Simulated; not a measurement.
A set of 12 reactions (substitution), with CCSD(T)/CBS values in kJ/mol:

```tsv
reaction	ΔE
`F[SiH2]C(F)Cl` + HBr → `F[SiH2]C(Cl)Br` + H–F	-43.9
`BC#CF` + H₂Se → `FC#C[SeH]` + BH₃	113.6
`C[Si]SC` + `CN[SiH](N)F` → `CN(C)[SiH](N)F` + `C[Si]S`	19.8
`CC[O][Al]([Cl])[Cl]` + CH₃OH → `CCOC` + `[OH][Al]([Cl])[Cl]`	-19.3
`FCCOC(F)(F)F` + H–F → `FCOC(F)(F)F` + `CF`	42.3
`N[CH]([AlH2])[SiH3]` + H–F → `F[CH]([AlH2])[SiH3]` + NH₃	29.8
`[CH3][GeH2][SiH2]Cl` + `NC#CO` → `COC#CN` + `Cl[SiH2][GeH3]`	73.5
`ClCCCCl` + `[OH][AlH2]` → `[AlH2][O]CCCl` + `CCl`	57.0
`CCC[SiH2]Cl` + `OCF` → `CCCOCF` + `[SiH3]Cl`	75.5
`N=CC1CO1` + H₂S → `SC1CO1` + `C=N`	42.0
`OBC(F)Cl` + H₂S → `OBC(F)S` + HCl	-15.4
`N#CC(F)CO` + `C#CS` → `C#CSCO` + `N#CCF`	14.0
```

Calculated with an electronic-structure code (gas phase, PBE0-D4/def2-TZVP geometries, no zero-point term in ΔE). CCSD(T)/CBS is the MP2 limit (def2-TZVPP, def2-QZVPP) plus CCSD(T) − MP2 in def2-TZVPP, frozen cores. This one scheme is used for every species. Functionals use def2-TZVPP. B3LYP here is the variant with VWN-RPA as its local correlation; programs differ in this. For Br, Ge, Se outer-core shells are correlated without core-valence functions, which leaves a few kJ/mol of doubt a bond. Scalar relativity is left out up to krypton. One conformer a species, not always the lowest.

(1) Give the mean, mean absolute and largest difference (level minus CCSD(T)/CBS, kJ/mol) for: PBE-D4, B3LYP-D4, ωB97X-V, PBE, r2SCAN, PBE0, HF/def2-TZVPP, MP2/def2-TZVPP, CCSD/def2-TZVPP, CCSD(T)/def2-TZVPP, HF/def2-QZVPP, MP2/def2-QZVPP, SCS-MP2/def2-QZVPP, MP2/CBS(def2). (Best estimate.)

The largest T1 diagnostic in the set is 0.014, for `C[Si]S` (customary mark 0.02).

CCSD(T)/CBS is a level of theory with its own doubt, and the functionals carry their triple-zeta basis error, so these figures describe this set and don't rank the functionals.

Answers

(1) The calculation gave: 
```
             level  mean  mean absolute  largest
            PBE-D4  -1.9            5.5    -13.0
          B3LYP-D4  -3.0            7.2     16.7
           ωB97X-V  -2.4            6.5     20.5
               PBE  -2.4            7.8     18.3
            r2SCAN  -1.1            7.3     19.2
              PBE0  -0.9            5.3     15.9
     HF/def2-TZVPP  -3.7           12.9     34.2
    MP2/def2-TZVPP   0.2            3.9      9.1
   CCSD/def2-TZVPP  -0.9            4.2     10.4
CCSD(T)/def2-TZVPP  -1.0            3.0      6.5
     HF/def2-QZVPP  -3.8           13.0     34.3
    MP2/def2-QZVPP   0.8            4.7    -12.4
SCS-MP2/def2-QZVPP  -1.4            1.7     -7.8
     MP2/CBS(def2)   1.2            5.7    -15.2
```

Wall times of runs on species here (2 to 15 atoms): PBE-D4/def2-TZVPP single point (45 runs), 0.2 to 6 s each on 2 to 4 threads, plus one NVIDIA H100 GPU for 3 of the runs; wB97X-V/def2-TZVPP single point (45 runs), 0.4 to 14 s each on 2 to 4 threads, plus one NVIDIA H100 GPU for 3 of the runs; CCSD(T)/def2-TZVPP single point (45 runs), 0.25 s to 13 min each on 2 to 4 threads, plus one NVIDIA H100 GPU for 4 of the runs; PBE0-D4/def2-TZVP vibrational analysis (36 runs), 1.2 s to 5.2 min each on 2 to 4 threads. They ran on various AMD EPYC, Arm Neoverse and Intel Xeon processors (where recorded). Some hosts and some GPUs were shared, and the program was a development build.
